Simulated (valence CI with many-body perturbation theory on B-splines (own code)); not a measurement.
The numbers below are computed, except where a source is named.
# Md XX: magnetic and hyperfine properties of the levels

Method: relativistic CI+MBPT: four valence electrons over a frozen Dirac-Fock core [Xe] 4f14 5d10, a basis of 7 s, 7 p, 7 d, 7 f, 4 g, 2 h functions for each j, with the one-electron correlation potential Σ1, the two-electron term Σ2, the three-electron term Σ3, Breit, model QED; selected CI, second order for the rest, scaled by the run's own slope (own B-spline code, finite nucleus).

No measured levels were compared; by estimate terms of the open shell hold to a few per cent of their energy, and close levels can change places; configurations with another count of f electrons can be misplaced by thousands of cm⁻¹.

A/g_I is the dipole constant over the nuclear g factor μ/I (μ in nuclear magnetons, uniformly magnetised nucleus), B/Q the quadrupole constant per barn. Both hold the static response of the core; the bare values leave it out. Large factors of s and p1/2 electrons are usually good to 5 to 10 %; those of open d and f shells near neutrality can be off by tens of per cent, and small factors of p3/2, d and f electrons come from cancelling terms and can be off by a factor of two or in sign, in half-filled shells by more. B is blank for J = 1/2, where it vanishes, and for nearly pure S terms. Energies count from the lowest level. Levels with J = 0 are left out.

Levels are named by their leading jj configuration (3d3/2^4 stands for four electrons in 3d with j = 3/2), which in mixed levels can hold well under half, so a name can repeat and another be missing. Letters in brackets count levels of one name in rising energy.

```csv
Level,E (eV),g,A/g_I (MHz),A/g_I bare,B/Q (MHz/b),B/Q bare
(5f5/2^2 6s^2) J=4,0.000,0.835,2130,2320,3600,2760
(5f5/2^2 6s^2) J=2,1.283,0.752,1910,1720,-1880,-1370
(5f5/2 5f7/2 6s^2) J=5,3.248,1.032,1680,2040,4390,3140
(5f5/2 5f7/2 6s^2) J=4,4.011,1.073,1870,2320,593,350
(5f5/2 5f7/2 6s^2) J=3,4.056,1.082,1550,1940,-1260,-1010
(5f5/2 5f7/2 6s^2) J=6,5.465,1.119,1510,2100,6410,4490
(5f5/2 5f7/2 6s^2) J=2,6.119,1.152,1310,1750,-1980,-1530
(5f5/2 5f7/2 6s^2) J=1,7.105,1.499,675,1280,1460,1050
(5f7/2^2 6s^2) J=4,7.656,1.137,1520,1920,-371,-240
(5f7/2^2 6s^2) J=6,8.181,1.045,1640,1820,8200,5970
(5f7/2^2 6s^2) J=2,9.838,1.247,-400,547,-2950,-2060
(5f5/2 6s^2 6p1/2) J=3,11.060,0.828,44100,42100,2510,1650
(5f5/2 6s^2 6p1/2) J=2,12.534,0.882,-37000,-34500,898,296
(5f7/2 6s^2 6p1/2) J=3,15.176,1.191,-29900,-27700,1830,679
(5f7/2 6s^2 6p1/2) J=4,15.765,1.087,32500,31100,728,-466
(5f5/2^3 6s) J=4,19.631,0.646,-67900,-64400,793,659
(5f5/2^3 6s) J=5,20.715,0.930,44500,42100,693,535
(5f5/2^3 6s) J=1,22.188,0.273,-173000,-165000,-184,-163
(5f5/2^3 6s) J=2 [a],22.636,1.173,133000,126000,587,377
(5f5/2^2 5f7/2 6s) J=6 [a],22.843,1.071,40700,38900,1450,949
(5f5/2^3 6s) J=2 [b],23.530,0.512,-97000,-92300,-451,-342
(5f5/2^2 5f7/2 6s) J=5 [a],23.653,0.985,-1090,-537,228,97.0
(5f5/2^3 6s) J=3,24.088,1.094,82300,78200,1320,945
(5f5/2^2 5f7/2 6s) J=7 [a],24.473,1.146,41900,40300,2650,1720
(5f5/2^2 5f7/2 6s) J=4 [a],24.475,0.997,-25400,-23300,-1820,-1410
(5f5/2^2 5f7/2 6s) J=2 [a],24.496,1.464,100000,95700,-1350,-1100
(5f5/2^2 5f7/2 6s) J=3 [a],24.698,1.058,27300,26200,-2840,-2130
(5f5/2^2 5f7/2 6s) J=5 [b],25.077,1.055,43800,41800,-820,-616
(5f5/2^2 5f7/2 6s) J=4 [b],25.629,1.190,53600,51300,116,-58.0
(5f5/2^2 5f7/2 6s) J=8 [a],25.795,1.189,45400,43800,4110,2670
(5f5/2^2 5f7/2 6s) J=1 [a],25.855,1.041,-114000,-106000,-1100,-791
(5f5/2^2 5f7/2 6s) J=6 [b],25.857,0.952,-29800,-27700,3680,2600
(5f5/2^2 5f7/2 6s) J=2 [b],26.047,1.150,28900,28000,-545,-399
(5f5/2^2 5f7/2 6s) J=4 [c],26.098,1.062,46300,44100,-284,-195
(5f5/2^2 5f7/2 6s) J=3 [b],26.340,0.974,6140,6090,-928,-699
(5f5/2^2 5f7/2 6s) J=3 [c],26.805,1.152,31100,30200,923,640
```

Cost: the calculation behind this took 6.8 min of wall time on one thread of Intel Xeon at 2.3 GHz. The host was shared with other jobs, which can slow a run.
